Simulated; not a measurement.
The numbers below are computed, except where a source is named.
Species: Mg4+. Configuration: [He] 2s2 2p4.

Level of theory: Dirac Kohn-Sham, exchange-only LDA, spin-unpolarised, spherical densities, finite nucleus; open shells fill j = l - 1/2 first; Fermi nuclear charge, rms radius 3.057 fm (a radial shooting solver on a logarithmic mesh with Libxc functionals).

Energy parts (hartree):
| part | energy |
|---|---|
| total | -190.83052 |
| kinetic | 191.48957 |
| electron-nucleus | -435.41667 |
| Hartree | 65.49943 |
| exchange | -12.40285 |

Orbitals (lengths in bohr, moments of r in powers of bohr):
| orbital | occ. | eigenvalue (hartree) | <r> |
|---|---|---|---|
| 1s1/2 | 2 | -49.60553 | 0.1310 |
| 2s1/2 | 2 | -5.80575 | 0.6522 |
| 2p1/2 | 2 | -4.66728 | 0.6063 |
| 2p3/2 | 2 | -4.65413 | 0.6080 |

The highest occupied level is 2p3/2 at -126.65 eV. The electron density at the nucleus is 1157 e/bohr^3. For comparison, the ionisation energy in NIST's Atomic Spectra Database is 141.33 eV (semi-empirical). In exact Kohn-Sham theory the highest level is minus the ionisation energy, but local and semilocal functionals leave it too shallow, through self-interaction and a potential that decays too fast; potentials with the right tail come closer. The density falls to 0.001 e/bohr^3 at r = 1.90 bohr. Summed over all electrons, <r^2> = 2.894 bohr^2, which gives a Langevin (diamagnetic) susceptibility term of -2.29 x 10^-6 cm^3/mol.

Beside tabulated values, note that spin-unpolarised runs miss the spin-polarisation part of the exchange energy of open shells.

Time and hardware: the run behind this needed 0.04 s of wall time on one thread of Intel Xeon Platinum 8375C. The host was shared, so the time is rough.
